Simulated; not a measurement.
Reactions of `[CH3][AlH][Se]C`.

Calculated with an electronic-structure code (gas phase, PBE0-D4/def2-TZVP geometries, no zero-point term in ΔE). CCSD(T)/CBS adds triple-zeta CCSD(T) − MP2 to the extrapolated MP2 energy (def2 sets, frozen cores). This one scheme is used for every species. DFT in def2-TZVPP. Elements past krypton have def2 core potentials. For Ge, I, Se outer-core shells are correlated without core-valence functions, which leaves a few kJ/mol of doubt a bond. Scalar relativity is left out up to krypton. One conformer a species, not always the lowest. Close contacts that the SMILES don't draw, and that count in the energies: H···Al 1.94 Å in `B[Se][AlH][CH3]`.

```json
{"reaction": "`[CH3][AlH][Se]C` + `B[SeH]` → `B[Se][AlH][CH3]` + `C[SeH]`", "CCSD(T)/CBS(def2) (kJ/mol)": "-5"}
{"reaction": "`[CH3][AlH][Se]C` + `FC1=CB1` → `C[Se][AlH][F]` + `CC1=CB1`", "CCSD(T)/CBS(def2) (kJ/mol)": "-245"}
{"reaction": "`[CH3][AlH][Se]C` + `C[O][Ge]([OH])([O]C)[O]C` → `C[O][Ge]([O]C)([O]C)[Se]C` + `[CH3][AlH][OH]`", "CCSD(T)/CBS(def2) (kJ/mol)": "-49"}
{"reaction": "`[CH3][AlH][Se]C` + `N[SiH2]CBS` → `C[Se][AlH][BH]S` + `CC[SiH2]N`", "CCSD(T)/CBS(def2) (kJ/mol)": "92"}
{"reaction": "`[CH3][AlH][Se]C` + `CS[SiH2]S` → `C[Se][SiH2]S` + `[CH3][AlH][S]C`", "CCSD(T)/CBS(def2) (kJ/mol)": "5"}
{"reaction": "`[CH3][AlH][Se]C` + `B[Se][SiH2]Cl` → `B[Se][AlH][CH3]` + `C[Se][SiH2]Cl`", "CCSD(T)/CBS(def2) (kJ/mol)": "?"}
{"reaction": "`[CH3][AlH][Se]C` + `FB(F)I` → `[CH3][AlH][I]` + `C[Se]B(F)F`", "CCSD(T)/CBS(def2) (kJ/mol)": "-52"}
{"reaction": "`[CH3][AlH][Se]C` + `N[Si]O` → `CO[Si]N` + `C[Se][AlH2]`", "CCSD(T)/CBS(def2) (kJ/mol)": "?"}
{"reaction": "`[CH3][AlH][Se]C` + `B[SiH2]CF` → `B[Se][AlH][CH3]` + `C[SiH2]CF`", "CCSD(T)/CBS(def2) (kJ/mol)": "?"}
{"reaction": "`[CH3][AlH][Se]C` + `N#C[SiH](F)Cl` → `[CH3][AlH][C]#N` + `C[Se][SiH](F)Cl`", "CCSD(T)/CBS(def2) (kJ/mol)": "11"}
```

(1) Fill in the missing values. (Estimate.)

Largest T1 diagnostic: 0.014, for `B[Se][AlH][CH3]`.

## Answers

(1) The calculation gave: `[CH3][AlH][Se]C` + `B[Se][SiH2]Cl` → `B[Se][AlH][CH3]` + `C[Se][SiH2]Cl`: -15.4 kJ/mol; `[CH3][AlH][Se]C` + `N[Si]O` → `CO[Si]N` + `C[Se][AlH2]`: +94.0 kJ/mol; `[CH3][AlH][Se]C` + `B[SiH2]CF` → `B[Se][AlH][CH3]` + `C[SiH2]CF`: -174.9 kJ/mol.

Wall-clock times of runs on species here (4 to 21 atoms): PBE0-D4/def2-TZVPP single point (29 runs), 0.7 to 7.5 s each on 2 to 6 threads, plus one NVIDIA H100 GPU for 2 of the runs; PBE0-D4/def2-TZVP relaxation (29 runs), 4.6 s to 2 min each on 2 to 6 threads, plus one NVIDIA H100 GPU for 2 of the runs; CCSD(T)/def2-TZVPP single point (29 runs), 3.3 s to 8.8 min each on 2 to 6 threads, plus one NVIDIA H100 GPU for 5 of the runs; PBE0-D4/def2-TZVP vibrational analysis (22 runs), 20 s to 5.1 min each on 2 to 4 threads. They ran on various AMD EPYC, Arm Neoverse and Intel Xeon processors (where recorded). Some hosts and some GPUs were shared, so the times are rough. The program was a development build.
